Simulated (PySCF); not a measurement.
H4Cl2Ga2, singlet, at a GFN2-xTB geometry (such geometries of metal compounds can be far from the true shape); B3LYP/6-31G in PySCF.

Input for PySCF:
```python
from pyscf import gto, scf, dft

mol = gto.Mole()
mol.atom = '''
    Ga    1.62823657   -0.00036329   -0.00619101
    Ga   -1.62823657    0.00036329    0.00619101
    Cl    0.00032830    1.60113949   -0.00761274
    H     2.36593194    0.00596088    1.35574437
    H     2.35555095   -0.00701433   -1.37369677
    Cl   -0.00032830   -1.60113949    0.00761274
    H    -2.35555095    0.00701433    1.37369677
    H    -2.36593194   -0.00596088   -1.35574437
'''
mol.basis = '6-31g'
mol.verbose = 4
mol.build()

mf = dft.RKS(mol)
mf.xc = 'b3lyp'
mf.diis = False
mf.max_cycle = 100
mf.kernel()
```

Output, abridged:

```
PySCF version 2.14.0

[INPUT] verbose = 4
[INPUT] num. atoms = 8
[INPUT] num. electrons = 100
[INPUT] charge = 0
[INPUT] spin (= nelec alpha-beta = 2S) = 0
[INPUT] symmetry False subgroup None
[INPUT] Mole.unit = angstrom
[INPUT] Symbol           X                Y                Z      unit          X                Y                Z       unit  Magmom
[...]
nuclear repulsion = 773.893596473094
number of shells = 44
number of NR pGTOs = 288
number of NR cGTOs = 88
basis = 6-31g
ecp = {}

******** <class 'pyscf.dft.rks.RKS'> ********
method = RKS
initial guess = minao
damping factor = 0
level_shift factor = 0
DIIS disabled
SCF conv_tol = 1e-09
SCF conv_tol_grad = None
SCF max_cycles = 100
direct_scf = True
direct_scf_tol = 1e-13
XC library pyscf.dft.libxc version 7.1.2
    S. Lehtola, C. Steigemann, M. J. T. Oliveira, and M. A. L. Marques,  SoftwareX 7, 1–5 (2018)
XC functionals = b3lyp
    P. J. Stephens, F. J. Devlin, C. F. Chabalowski, and M. J. Frisch,  J. Phys. Chem. 98, 11623 (1994)
radial grids:
    Treutler-Ahlrichs [JCP 102, 346 (1995); DOI:10.1063/1.469408] (M4) radial grids

becke partition: Becke, JCP 88, 2547 (1988); DOI:10.1063/1.454033
pruning grids: <function nwchem_prune>
grids dens level: 3
symmetrized grids: False
atomic radii adjust function: <function treutler_atomic_radii_adjust>
small_rho_cutoff = 0
Set gradient conv threshold to 3.16228e-05
Initial guess from minao.
tot grids = 118800
init E= -4771.22943760223
[...]
cycle= 1 E= -4771.93550105369  delta_E= -0.706  |g|= 0.29  |ddm|= 2.78
[...]
cycle= 2 E= -4771.94272330211  delta_E= -0.00722  |g|= 0.306  |ddm|= 0.975
[...]
cycle= 3 E= -4771.9417318273  delta_E= 0.000991  |g|= 0.349  |ddm|= 0.831
[...]
cycle= 4 E= -4771.93493327243  delta_E= 0.0068  |g|= 0.414  |ddm|= 0.832
[...]
cycle= 5 E= -4771.92860148867  delta_E= 0.00633  |g|= 0.478  |ddm|= 0.89
[...]
cycle= 6 E= -4771.91619205512  delta_E= 0.0124  |g|= 0.558  |ddm|= 0.975
[...]
cycle= 7 E= -4771.90507724306  delta_E= 0.0111  |g|= 0.645  |ddm|= 1.08
[...]
cycle= 8 E= -4771.8841030135  delta_E= 0.021  |g|= 0.745  |ddm|=  1.2
[...]
cycle= 9 E= -4771.86504238125  delta_E= 0.0191  |g|= 0.866  |ddm|= 1.34
[...]
cycle= 10 E= -4771.82937615204  delta_E= 0.0357  |g|= 0.992  |ddm|=  1.5
[...]
cycle= 11 E= -4771.79618647693  delta_E= 0.0332  |g|= 1.16  |ddm|= 1.68
[...]
cycle= 12 E= -4771.73507715669  delta_E= 0.0611  |g|= 1.32  |ddm|= 1.89
[...]
cycle= 13 E= -4771.67572017794  delta_E= 0.0594  |g|= 1.57  |ddm|= 2.13
[...]
cycle= 14 E= -4771.57009174702  delta_E= 0.106  |g|= 1.76  |ddm|= 2.42
[...]
cycle= 15 E= -4771.4589350065  delta_E= 0.111  |g|= 2.14  |ddm|= 2.74
[...]
cycle= 16 E= -4771.27368032066  delta_E= 0.185  |g|= 2.34  |ddm|= 3.13
[...]
cycle= 17 E= -4771.04572797075  delta_E= 0.228  |g|= 2.95  |ddm|= 3.59
[...]
cycle= 18 E= -4770.70965837898  delta_E= 0.336  |g|= 3.16  |ddm|= 4.15
[...]
cycle= 19 E= -4770.12397455011  delta_E= 0.586  |g|= 4.27  |ddm|=  4.9
[...]
cycle= 20 E= -4769.42907056098  delta_E= 0.695  |g|=  4.4  |ddm|= 5.88
[...]
cycle= 21 E= -4759.41873238621  delta_E=   10  |g|= 10.3  |ddm|= 9.16
[...]
cycle= 22 E= -4754.01901502953  delta_E=  5.4  |g|= 8.91  |ddm|= 17.5
[...]
cycle= 23 E= -4640.27630733208  delta_E=  114  |g|= 15.9  |ddm|= 46.8
[...]
cycle= 24 E= -4660.84266850639  delta_E= -20.6  |g|= 6.37  |ddm|= 47.3
[...]
cycle= 25 E= -4412.84949309466  delta_E=  248  |g|= 25.9  |ddm|=  159
[...]
cycle= 26 E= -4659.11543122649  delta_E= -246  |g|= 4.91  |ddm|=  158
[...]
cycle= 27 E= -4412.99605877321  delta_E=  246  |g|=   26  |ddm|=  158
[...]
cycle= 28 E= -4659.13951677833  delta_E= -246  |g|= 4.92  |ddm|=  158
[...]
cycle= 29 E= -4413.02713315165  delta_E=  246  |g|=   26  |ddm|=  158
[...]
cycle= 30 E= -4659.14184804399  delta_E= -246  |g|= 4.92  |ddm|=  158
[...]
cycle= 31 E= -4413.02941749061  delta_E=  246  |g|=   26  |ddm|=  158
[...]
cycle= 32 E= -4659.14204230172  delta_E= -246  |g|= 4.92  |ddm|=  158
[...]
cycle= 33 E= -4413.02960498253  delta_E=  246  |g|=   26  |ddm|=  158
[...]
cycle= 34 E= -4659.14205841618  delta_E= -246  |g|= 4.92  |ddm|=  158
[...]
cycle= 35 E= -4413.02962052217  delta_E=  246  |g|=   26  |ddm|=  158
[...]
cycle= 36 E= -4659.14205975272  delta_E= -246  |g|= 4.92  |ddm|=  158
[...]
cycle= 37 E= -4413.02962181092  delta_E=  246  |g|=   26  |ddm|=  158
[...]
cycle= 38 E= -4659.14205986354  delta_E= -246  |g|= 4.92  |ddm|=  158
[...]
cycle= 39 E= -4413.02962191781  delta_E=  246  |g|=   26  |ddm|=  158
[...]
cycle= 40 E= -4659.14205987275  delta_E= -246  |g|= 4.92  |ddm|=  158
[...]
cycle= 41 E= -4413.02962192668  delta_E=  246  |g|=   26  |ddm|=  158
[...]
cycle= 42 E= -4659.1420598735  delta_E= -246  |g|= 4.92  |ddm|=  158
[...]
cycle= 43 E= -4413.02962192743  delta_E=  246  |g|=   26  |ddm|=  158
[...]
cycle= 44 E= -4659.14205987357  delta_E= -246  |g|= 4.92  |ddm|=  158
[...]
cycle= 45 E= -4413.02962192747  delta_E=  246  |g|=   26  |ddm|=  158
[...]
cycle= 46 E= -4659.14205987357  delta_E= -246  |g|= 4.92  |ddm|=  158
[...]
cycle= 47 E= -4413.02962192746  delta_E=  246  |g|=   26  |ddm|=  158
[...]
cycle= 48 E= -4659.14205987357  delta_E= -246  |g|= 4.92  |ddm|=  158
[...]
cycle= 49 E= -4413.02962192746  delta_E=  246  |g|=   26  |ddm|=  158
[...]
cycle= 50 E= -4659.14205987357  delta_E= -246  |g|= 4.92  |ddm|=  158
[...]
cycle= 51 E= -4413.02962192747  delta_E=  246  |g|=   26  |ddm|=  158
[...]
cycle= 52 E= -4659.14205987356  delta_E= -246  |g|= 4.92  |ddm|=  158
[...]
cycle= 53 E= -4413.02962192747  delta_E=  246  |g|=   26  |ddm|=  158
[...]
cycle= 54 E= -4659.14205987357  delta_E= -246  |g|= 4.92  |ddm|=  158
[...]
cycle= 55 E= -4413.02962192746  delta_E=  246  |g|=   26  |ddm|=  158
[...]
cycle= 56 E= -4659.14205987357  delta_E= -246  |g|= 4.92  |ddm|=  158
[...]
cycle= 57 E= -4413.02962192746  delta_E=  246  |g|=   26  |ddm|=  158
[...]
cycle= 58 E= -4659.14205987357  delta_E= -246  |g|= 4.92  |ddm|=  158
[...]
cycle= 59 E= -4413.02962192745  delta_E=  246  |g|=   26  |ddm|=  158
[...]
cycle= 60 E= -4659.14205987357  delta_E= -246  |g|= 4.92  |ddm|=  158
[...]
cycle= 61 E= -4413.02962192747  delta_E=  246  |g|=   26  |ddm|=  158
[...]
cycle= 62 E= -4659.14205987357  delta_E= -246  |g|= 4.92  |ddm|=  158
[...]
cycle= 63 E= -4413.02962192746  delta_E=  246  |g|=   26  |ddm|=  158
[...]
cycle= 64 E= -4659.14205987356  delta_E= -246  |g|= 4.92  |ddm|=  158
[...]
cycle= 65 E= -4413.02962192747  delta_E=  246  |g|=   26  |ddm|=  158
[...]
cycle= 66 E= -4659.14205987357  delta_E= -246  |g|= 4.92  |ddm|=  158
[...]
cycle= 67 E= -4413.02962192747  delta_E=  246  |g|=   26  |ddm|=  158
[...]
cycle= 68 E= -4659.14205987357  delta_E= -246  |g|= 4.92  |ddm|=  158
[...]
cycle= 69 E= -4413.02962192746  delta_E=  246  |g|=   26  |ddm|=  158
[...]
cycle= 70 E= -4659.14205987357  delta_E= -246  |g|= 4.92  |ddm|=  158
[...]
cycle= 71 E= -4413.02962192747  delta_E=  246  |g|=   26  |ddm|=  158
[...]
cycle= 72 E= -4659.14205987357  delta_E= -246  |g|= 4.92  |ddm|=  158
[...]
cycle= 73 E= -4413.02962192746  delta_E=  246  |g|=   26  |ddm|=  158
[...]
cycle= 74 E= -4659.14205987358  delta_E= -246  |g|= 4.92  |ddm|=  158
[...]
cycle= 75 E= -4413.02962192747  delta_E=  246  |g|=   26  |ddm|=  158
[...]
cycle= 76 E= -4659.14205987356  delta_E= -246  |g|= 4.92  |ddm|=  158
[...]
cycle= 77 E= -4413.02962192747  delta_E=  246  |g|=   26  |ddm|=  158
[...]
cycle= 78 E= -4659.14205987358  delta_E= -246  |g|= 4.92  |ddm|=  158
[...]
cycle= 79 E= -4413.02962192746  delta_E=  246  |g|=   26  |ddm|=  158
[...]
cycle= 80 E= -4659.14205987357  delta_E= -246  |g|= 4.92  |ddm|=  158
[...]
cycle= 81 E= -4413.02962192746  delta_E=  246  |g|=   26  |ddm|=  158
[...]
cycle= 82 E= -4659.14205987357  delta_E= -246  |g|= 4.92  |ddm|=  158
[...]
cycle= 83 E= -4413.02962192748  delta_E=  246  |g|=   26  |ddm|=  158
[...]
cycle= 84 E= -4659.14205987357  delta_E= -246  |g|= 4.92  |ddm|=  158
[...]
cycle= 85 E= -4413.02962192746  delta_E=  246  |g|=   26  |ddm|=  158
[...]
cycle= 86 E= -4659.14205987357  delta_E= -246  |g|= 4.92  |ddm|=  158
[...]
cycle= 87 E= -4413.02962192746  delta_E=  246  |g|=   26  |ddm|=  158
[...]
cycle= 88 E= -4659.14205987357  delta_E= -246  |g|= 4.92  |ddm|=  158
[...]
cycle= 89 E= -4413.02962192746  delta_E=  246  |g|=   26  |ddm|=  158
[...]
cycle= 90 E= -4659.14205987357  delta_E= -246  |g|= 4.92  |ddm|=  158
[...]
cycle= 91 E= -4413.02962192746  delta_E=  246  |g|=   26  |ddm|=  158
[...]
cycle= 92 E= -4659.14205987357  delta_E= -246  |g|= 4.92  |ddm|=  158
[...]
cycle= 93 E= -4413.02962192745  delta_E=  246  |g|=   26  |ddm|=  158
[...]
cycle= 94 E= -4659.14205987356  delta_E= -246  |g|= 4.92  |ddm|=  158
[...]
cycle= 95 E= -4413.02962192746  delta_E=  246  |g|=   26  |ddm|=  158
[...]
cycle= 96 E= -4659.14205987357  delta_E= -246  |g|= 4.92  |ddm|=  158
[...]
cycle= 97 E= -4413.02962192746  delta_E=  246  |g|=   26  |ddm|=  158
[...]
cycle= 98 E= -4659.14205987357  delta_E= -246  |g|= 4.92  |ddm|=  158
[...]
cycle= 99 E= -4413.02962192747  delta_E=  246  |g|=   26  |ddm|=  158
[...]
cycle= 100 E= -4659.14205987357  delta_E= -246  |g|= 4.92  |ddm|=  158
SCF not converged.
SCF energy = -4659.14205987357
```

The run did not converge; its last values are not results.
